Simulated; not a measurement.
Born–Oppenheimer molecular dynamics of AlH₈N₃ (12 atoms, charge 0, multiplicity 1). It starts from a rough guess of a transition structure, not a stationary point.

Method: UKS r2SCAN/6-31G.

```
ensemble                      : NVE (velocity Verlet)
time step                     : 0.5 fs
steps asked                   : 128
starting velocities drawn for : 100 K
seed                          : 707073
```

Frames 5 fs apart, positions in Å, forces in eV/Å.

Velocities at 0.0 fs (Å/ps):

```
Al -0.52 -1.88 -0.17
H 1.15 -1.68 2.56
N -0.53 1.54 1.29
N 1.56 0.64 -2.51
H 11.10 -7.95 -4.31
N 1.71 2.04 1.85
H -0.62 -7.58 -18.32
H 8.02 -2.61 -2.68
H -9.71 11.98 9.20
H 5.26 -5.75 1.38
H -28.06 2.01 4.69
H -11.39 3.22 3.47
```

```xyz
12
Properties=species:S:1:pos:R:3:forces:R:3 time_fs=0.0 energy_less_start_eV=0.000 T=100
Al -0.195 0.263 0.267 1.23 -1.54 -1.16
H 1.043 -1.102 1.050 -0.53 0.57 0.44
N 0.543 1.874 0.402 0.25 0.56 0.01
N -1.886 -0.187 0.579 -0.53 -0.17 0.15
H 1.048 -1.223 0.072 0.49 -0.69 -0.92
N 0.790 -1.062 -1.240 -0.73 1.09 1.72
H 1.433 2.134 -0.001 0.03 -0.17 -0.13
H 0.206 2.645 0.959 -0.24 -0.01 0.09
H -2.614 0.399 0.962 0.06 0.27 -0.01
H -2.254 -1.122 0.465 0.14 -0.12 -0.07
H 1.572 -0.788 -1.819 0.30 0.43 -0.10
H 0.314 -1.829 -1.694 -0.49 -0.21 -0.03
12
Properties=species:S:1:pos:R:3:forces:R:3 time_fs=5.0 energy_less_start_eV=-0.351 T=372
Al -0.192 0.247 0.262 1.63 -1.21 0.02
H 0.988 -1.049 1.098 -0.48 0.43 0.07
N 0.544 1.883 0.405 -0.20 0.06 -0.25
N -1.888 -0.183 0.570 -0.27 -0.23 -0.12
H 1.139 -1.319 -0.066 -0.21 0.12 -1.39
N 0.786 -1.048 -1.214 0.28 0.55 0.89
H 1.406 2.083 -0.086 0.03 0.27 0.13
H 0.216 2.659 0.972 0.14 -0.20 -0.21
H -2.589 0.422 0.965 -0.18 0.08 -0.05
H -2.215 -1.136 0.472 -0.14 0.07 0.10
H 1.534 -0.709 -1.863 -0.78 -0.30 0.68
H 0.235 -1.796 -1.658 0.19 0.36 0.14
12
Properties=species:S:1:pos:R:3:forces:R:3 time_fs=10.0 energy_less_start_eV=-0.742 T=675
Al -0.174 0.221 0.258 1.39 -0.68 1.87
H 0.812 -0.885 1.180 -0.38 0.27 0.21
N 0.544 1.891 0.402 0.02 -0.69 -1.24
N -1.896 -0.182 0.559 -0.61 0.51 -0.27
H 1.235 -1.433 -0.447 2.06 -1.77 3.09
N 0.779 -1.024 -1.173 -2.59 1.44 -2.68
H 1.381 2.087 -0.141 -0.06 0.36 0.29
H 0.237 2.660 0.962 -0.13 0.37 0.18
H -2.593 0.459 0.950 0.25 -0.51 -0.43
H -2.207 -1.142 0.503 -0.29 0.06 0.25
H 1.421 -0.647 -1.831 0.59 0.58 -0.97
H 0.164 -1.707 -1.605 -0.26 0.06 -0.29
12
Properties=species:S:1:pos:R:3:forces:R:3 time_fs=15.0 energy_less_start_eV=-0.667 T=618
Al -0.144 0.189 0.269 0.06 0.52 1.76
H 0.577 -0.689 1.332 0.76 -1.00 0.83
N 0.542 1.893 0.382 -0.22 0.39 -0.65
N -1.910 -0.177 0.541 0.27 -0.51 -0.94
H 1.487 -1.674 -0.591 -2.44 2.26 -1.40
N 0.757 -0.991 -1.149 2.88 -1.41 -0.49
H 1.359 2.170 -0.146 0.16 0.05 -0.09
H 0.245 2.687 0.956 -0.15 -0.62 -0.24
H -2.605 0.450 0.874 -0.64 0.72 0.00
H -2.254 -1.131 0.585 0.10 0.04 0.13
H 1.335 -0.516 -1.913 -0.98 -0.60 1.02
H 0.056 -1.600 -1.604 0.19 0.17 0.07
12
Properties=species:S:1:pos:R:3:forces:R:3 time_fs=20.0 energy_less_start_eV=-0.806 T=726
Al -0.113 0.160 0.297 -0.05 0.26 3.05
H 0.477 -0.677 1.625 0.31 -0.29 -0.52
N 0.539 1.896 0.346 0.37 -0.40 -1.32
N -1.925 -0.174 0.510 -0.80 0.70 -0.50
H 1.399 -1.600 -0.875 3.30 -3.21 2.08
N 0.759 -0.973 -1.139 -4.17 2.73 -2.31
H 1.350 2.261 -0.153 -0.19 -0.29 0.00
H 0.199 2.632 0.938 -0.47 0.09 0.39
H -2.668 0.515 0.746 0.90 -0.57 -0.61
H -2.285 -1.109 0.705 0.27 0.17 0.10
H 1.136 -0.432 -1.887 0.72 1.06 -0.73
H -0.027 -1.457 -1.585 -0.19 -0.25 0.36
12
Properties=species:S:1:pos:R:3:forces:R:3 time_fs=25.0 energy_less_start_eV=-0.896 T=794
Al -0.083 0.134 0.351 -0.19 0.05 3.15
H 0.459 -0.744 1.816 -0.02 0.24 -1.24
N 0.537 1.895 0.294 -1.01 -0.70 0.06
N -1.944 -0.166 0.468 1.90 -0.54 -0.74
H 1.519 -1.717 -0.948 -2.29 2.51 -0.55
N 0.737 -0.940 -1.155 1.40 -0.58 -1.17
H 1.326 2.306 -0.172 0.18 0.14 -0.08
H 0.082 2.542 0.952 0.42 -0.26 -0.52
H -2.635 0.544 0.515 -0.79 0.62 -0.22
H -2.260 -1.054 0.845 -0.05 0.19 0.13
H 1.025 -0.226 -1.902 0.03 -1.40 1.15
H -0.137 -1.375 -1.501 0.42 -0.29 0.02
12
Properties=species:S:1:pos:R:3:forces:R:3 time_fs=30.0 energy_less_start_eV=-1.231 T=1053
Al -0.054 0.109 0.432 -0.63 0.59 1.12
H 0.444 -0.770 1.740 0.15 -0.10 -0.38
N 0.523 1.881 0.237 -0.25 -1.38 -0.33
N -1.942 -0.159 0.414 0.91 0.66 -0.32
H 1.397 -1.537 -1.050 3.25 -2.89 0.89
N 0.715 -0.907 -1.188 -3.99 1.69 0.95
H 1.308 2.359 -0.193 -0.23 -0.17 0.16
H 0.020 2.443 0.902 0.01 0.77 0.12
H -2.653 0.582 0.226 0.73 -1.23 0.23
H -2.246 -0.937 1.012 -0.31 0.66 -0.28
H 0.970 -0.192 -1.800 0.44 1.41 -1.66
H -0.172 -1.353 -1.413 -0.08 -0.02 -0.49
12
Properties=species:S:1:pos:R:3:forces:R:3 time_fs=35.0 energy_less_start_eV=-1.313 T=1117
Al -0.032 0.089 0.522 -1.25 1.41 -1.83
H 0.477 -0.840 1.601 0.60 -0.96 1.17
N 0.501 1.847 0.179 -0.74 -0.09 0.99
N -1.917 -0.147 0.358 2.00 -0.60 0.86
H 1.511 -1.557 -1.065 -2.31 1.76 -0.40
N 0.668 -0.861 -1.211 2.29 -0.05 -0.19
H 1.270 2.383 -0.195 0.27 -0.40 -0.20
H -0.009 2.466 0.828 0.14 -0.07 -0.48
H -2.601 0.454 -0.046 -0.45 0.50 -0.40
H -2.300 -0.703 1.122 -0.25 0.01 -0.25
H 0.951 -0.065 -1.881 -0.84 -1.78 1.09
H -0.215 -1.350 -1.436 0.54 0.28 -0.37
12
Properties=species:S:1:pos:R:3:forces:R:3 time_fs=40.0 energy_less_start_eV=-1.372 T=1160
Al -0.019 0.080 0.599 -0.48 -0.28 -1.47
H 0.617 -1.070 1.657 -0.24 0.66 -0.27
N 0.470 1.808 0.135 0.13 0.29 0.65
N -1.868 -0.140 0.311 -0.59 0.17 0.83
H 1.387 -1.407 -1.111 2.08 -1.74 0.40
N 0.636 -0.814 -1.230 -2.29 0.00 1.58
H 1.278 2.306 -0.233 0.20 -0.65 -0.10
H -0.031 2.509 0.677 -0.37 0.08 -0.04
H -2.536 0.339 -0.335 1.16 -0.35 0.67
H -2.403 -0.435 1.151 0.26 -0.04 -0.77
H 0.819 -0.127 -1.880 0.70 2.31 -1.67
H -0.188 -1.306 -1.534 -0.55 -0.45 0.20
12
Properties=species:S:1:pos:R:3:forces:R:3 time_fs=45.0 energy_less_start_eV=-1.174 T=1009
Al -0.011 0.069 0.662 -0.19 -0.87 -1.62
H 0.716 -1.174 1.680 -0.45 1.16 -0.54
N 0.439 1.776 0.103 0.32 0.09 0.59
N -1.821 -0.131 0.282 0.51 -0.20 1.09
H 1.441 -1.419 -1.128 -1.58 1.38 -0.45
N 0.589 -0.763 -1.237 1.00 -0.41 -1.53
H 1.327 2.092 -0.289 -0.23 0.02 0.28
H -0.103 2.551 0.494 0.29 -0.12 -0.31
H -2.284 0.192 -0.551 0.05 0.30 -0.26
H -2.478 -0.197 1.045 -0.40 -0.31 0.05
H 0.758 0.014 -1.987 -0.10 -1.60 1.94
H -0.223 -1.332 -1.594 0.79 0.56 0.74
12
Properties=species:S:1:pos:R:3:forces:R:3 time_fs=50.0 energy_less_start_eV=-1.104 T=953
Al -0.005 0.052 0.710 -0.66 0.56 -2.16
H 0.724 -1.032 1.599 0.32 -0.02 0.51
N 0.413 1.742 0.081 0.41 -0.52 0.55
N -1.771 -0.126 0.268 -1.16 -0.07 0.22
H 1.359 -1.287 -1.206 1.16 -0.73 0.22
N 0.548 -0.717 -1.255 0.20 -1.90 2.58
H 1.342 1.888 -0.294 0.12 0.71 0.05
H -0.130 2.584 0.249 0.32 -0.11 -0.07
H -1.986 0.087 -0.726 -0.11 0.03 1.09
H -2.594 -0.020 0.885 0.60 -0.29 -0.78
H 0.710 0.014 -1.848 0.14 2.82 -1.91
H -0.202 -1.302 -1.529 -1.33 -0.48 -0.32
12
Properties=species:S:1:pos:R:3:forces:R:3 time_fs=55.0 energy_less_start_eV=-0.782 T=705
Al -0.005 0.040 0.739 -0.60 1.12 -1.95
H 0.810 -0.889 1.636 0.65 -0.53 0.90
N 0.397 1.703 0.067 1.47 0.36 -0.20
N -1.736 -0.122 0.259 -0.32 -0.59 -0.14
H 1.409 -1.243 -1.260 -1.20 0.55 -0.25
N 0.515 -0.685 -1.254 0.48 -0.01 -0.64
H 1.360 1.827 -0.272 -0.17 0.34 0.26
H -0.092 2.587 0.000 -0.21 -0.22 0.35
H -1.716 0.003 -0.745 -0.57 0.28 -0.27
H -2.641 0.092 0.616 -0.46 -0.11 0.48
H 0.624 0.244 -1.825 -0.63 -2.23 1.41
H -0.333 -1.290 -1.490 1.54 1.06 0.04
```

Of the whole run (64 fs, mean temperature of the second half 919 K): The conserved energy stayed within 0.38 meV per atom of its start (net change 0.0095 meV per atom), so the integration is sound. The system heated up, since it started high on the potential surface and ran downhill. A run of 0.064 ps of so small a system gives no equilibrium averages. The orbitals stay closed-shell, which can raise the energy where a bond breaks towards radicals; this wasn't checked here. Limits of this set-up: no polarisation functions.

The run took 17 min on 1 thread of Arm Neoverse V1 (shared host), peak memory 0.19 GiB.
